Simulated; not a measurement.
Values are calculated unless marked as measured or tabulated.
Ir II, configuration [Xe] 4f14 5d7 6s1. Code: a radial shooting solver on a logarithmic mesh with Libxc functionals. Model: scalar-relativistic Kohn-Sham, r2SCAN, spin-polarised, spherical densities, finite nucleus; open shells are filled with parallel spins first (spin-orbit coupling, left out, can overturn this in heavy ions); meta-GGA in the generalised Kohn-Sham scheme; Fermi nuclear charge, rms radius 5.4032 fm.

Normalised radial functions P(r) = r R(r), r in bohr:

```
   r/bohr * 4f down, o 5d up, + 6s up (the largest magnitude, 1.33, reaches the edge; | marks zero, & curves that meet)
0.0007584                             &
 0.001206                             &+
 0.001934                             &+
 0.003076                             &+
 0.004891                             &+
 0.007779                             &+
  0.01237                             &+
  0.01968                             &
   0.0313                            +*o
  0.04977                           + |*o
  0.07916                             + *  o
   0.1259                             |  + o *
   0.2018                             o+               *
    0.321                      o +    |                          *
   0.5105                         o   |+                        *
    0.812                             |      +  o    *
    1.291                          +  |    *           o
    2.054               +             |*          o
    3.267                  +          *    o
    5.195                          +  *o
    8.262                             &
```

4f down: eigenvalue -70.838 eV, 0 radial nodes, <r> = 0.534 bohr, 90 % of the charge inside 0.865 bohr. 5d up: eigenvalue -16.664 eV, 2 radial nodes at r = 0.200, 0.587 bohr, <r> = 1.66 bohr, 90 % of the charge inside 2.58 bohr. 6s up: eigenvalue -14.698 eV, 5 radial nodes at r = 0.0206, 0.0823, 0.213, 0.485, 1.17 bohr, <r> = 2.63 bohr, 90 % of the charge inside 3.82 bohr.

Time and hardware: the calculation behind this took 0.37 s on one thread of Arm Neoverse N1. The host was shared, so the time is rough.
